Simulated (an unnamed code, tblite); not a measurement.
Cost and result up the ladder for (Cl2Al-mu-NCS)2 (Al₂C₂S₂N₂Cl₄) (12 atoms). Charge 0, multiplicity 1. Geometry: PBE0-D4/def2-SVP.

Cartesian coordinates in Å:
```
Al 0.590 1.100 -0.715
Cl 1.120 0.873 -2.728
Cl 0.918 2.927 0.255
N -1.190 0.404 -0.359
C -2.307 0.793 -0.682
S -3.718 1.284 -1.090
Al -0.588 -1.112 0.697
Cl -0.902 -2.924 -0.305
Cl -1.131 -0.921 2.710
N 1.189 -0.404 0.359
C 2.305 -0.775 0.708
S 3.714 -1.243 1.149
```

The unnamed code on 4 threads of Arm Neoverse V2 on a shared host; xTB runs through tblite. Times are rough, summed over both states, and most runs start from the orbitals of an earlier one. PBE0-D4/def2-TZVP serves as the yardstick here, not as an exact answer. The other state is a triplet.

The xTB rows come from tblite.

xTB has no spin-polarisation term.

```tsv
level	functions	vertical triplet (eV)	difference from PBE0-D4/def2-TZVP (eV)
PBE0-D4/def2-TZVP	420	4.07	0.00
r2SCAN-D4/def2-TZVP (with forces)	420	4.06	-0.02
GFN1-xTB	88	3.36	-0.71
GFN2-xTB	88	3.63	-0.45
```

Task: Estimate how long each takes.

Result: PBE0-D4/def2-TZVP 2.5 min; r2SCAN-D4/def2-TZVP (with forces) 2.8 min. On shared hardware such times vary by a factor of up to 3.

The machines were shared with other jobs. The unnamed code was a development build.
